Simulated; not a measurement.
Reactions of CH4ClFOTi (`[CH3][Ti]([OH])([F])[Cl]`).

Program: an electronic-structure code. Geometries: PBE0-D4/def2-TZVP. ΔE: electronic, gas phase. CBS: MP2 limit from def2 TZ/QZ plus the TZ coupled-cluster correction, frozen cores. This one scheme is used for every species. Double bonds are as drawn, so ΔE can hold a change between cis and trans. Functionals use def2-TZVPP. For Ga, Se, Ti outer-core shells are correlated without core-valence functions, which leaves a few kJ/mol of doubt a bond. Scalar relativity is left out up to krypton. One conformer a species, not always the lowest.

```csv
reaction,ωB97X-V (kcal/mol),ωB97M-V (kcal/mol),CCSD/CBS(def2) (kcal/mol),CCSD(T)/CBS(def2) (kcal/mol)
`[CH3][Ti]([OH])([F])[Cl]` + NH₃ → `[NH2][Ti]([OH])([F])[Cl]` + CH₄,-24.0,-23.3,-21.8,-23.1
`[CH3][Ti]([OH])([F])[Cl]` + HCl → `[OH][Ti]([F])([Cl])[Cl]` + CH₄,-41.1,-40.6,-38.0,-40.1
`[CH3][Ti]([OH])([F])[Cl]` + NH₃ → `[CH3][Ti]([NH2])([OH])[F]` + HCl,20.9,20.8,20.3,20.4
`[CH3][Ti]([OH])([F])[Cl]` + H₂O → `[CH3][Ti]([OH])([OH])[Cl]` + H–F,11.8,11.4,10.0,9.5
`[CH3][Ti]([OH])([F])[Cl]` + H₂Se → `[OH][Ti]([F])([Cl])[SeH]` + CH₄,-28.7,-28.7,-27.2,-30.3
`[CH3][Ti]([OH])([F])[Cl]` + `C[CH2][Ga]([OH])[F]` → `[CH3][Ti]([F])([F])[Cl]` + `C[CH2][Ga]([OH])[OH]`,-2.9,-2.7,-2.5,-2.4
`[CH3][Ti]([OH])([F])[Cl]` + `O=C/C=C\O` → `[CH3][Ti-]1([F])([Cl])[O]C=CC=[O+]1` + H₂O,-8.3,-9.0,-11.9,-12.2
`[CH3][Ti]([OH])([F])[Cl]` + H₂O → `[OH][Ti]([OH])([F])[Cl]` + CH₄,-37.3,-36.1,-33.2,-34.2
`[CH3][Ti]([OH])([F])[Cl]` + `O=C/C=C\O` → `[CH3][Ti-]1([OH])([F])[O]C=CC=[O+]1` + HCl,-2.8,-2.9,-4.9,-4.6
`[CH3][Ti]([OH])([F])[Cl]` + HCl → `[CH3][Ti]([OH])([Cl])[Cl]` + H–F,6.5,5.4,3.3,2.2
```

Largest T1 diagnostic: 0.024, for `[OH][Ti]([F])([Cl])[Cl]`.

Wall times of runs on species here (2 to 16 atoms): PBE0-D4/def2-TZVPP single point (20 runs), 0.15 to 7.5 s each on 2 to 4 threads, plus one NVIDIA H100 GPU for 3 of the runs; PBE0-D4/def2-TZVP vibrational analysis (19 runs), 0.8 s to 4.3 min each on 2 to 4 threads, plus one NVIDIA H100 GPU for 3 of the runs. They ran on various AMD EPYC, Arm Neoverse and Intel Xeon processors (where recorded). Some hosts and some GPUs were shared, and the program was a development build.
